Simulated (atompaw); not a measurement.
**Building the PAW (atompaw) potential for praseodymium (PBE, scalar-relativistic).**

Pr, PAW, made with atompaw 4.2.0.5 (PBE, scalar-relativistic). Core [Xe], reference 4f2 5d0 6s0 6p0 (charge +3). Waves: 6s (bound, empty); 6s channel at -0.65 Ry; 6p (bound, empty); 6p channel at 2.55 Ry; 5d (bound, empty); 5d channel at -1.2 Ry; 4f (bound); 4f channel at -0.75 Ry. Local part: ultrasoft scheme with l = 4 at 0 Ry, radius 3.00 bohr. Core correction: smooth core density matched at 1.55 bohr. Augmentation charge: sinc compensation charge, radius 2.90 bohr; PAW radius 3.00 bohr; waves and projectors: bloechl.

All-electron outer shells of the reference configuration (PBE, scalar-relativistic, ld1.x):

| shell | level (eV) | outermost node (bohr) | outermost maximum (bohr) |
| --- | --- | --- | --- |
| 5s | -65.58 | 0.73 | 1.33 |
| 5p | -47.01 | 0.79 | 1.51 |
| 4f | -29.79 | – | 0.68 |
| 5d | -23.91 | 0.89 | 1.96 |
| 6s | -21.01 | 1.72 | 3.11 |
| 6p | -16.29 | 1.98 | 3.61 |

Is a potential produced?

No. atompaw 4.2.0.5 stopped with "atompaw: terminating projector 1000": the iteration for the Blöchl projector did not settle.

Time and hardware: the atompaw run behind this lasted 6.4 s of wall time on one thread (processor not recorded).
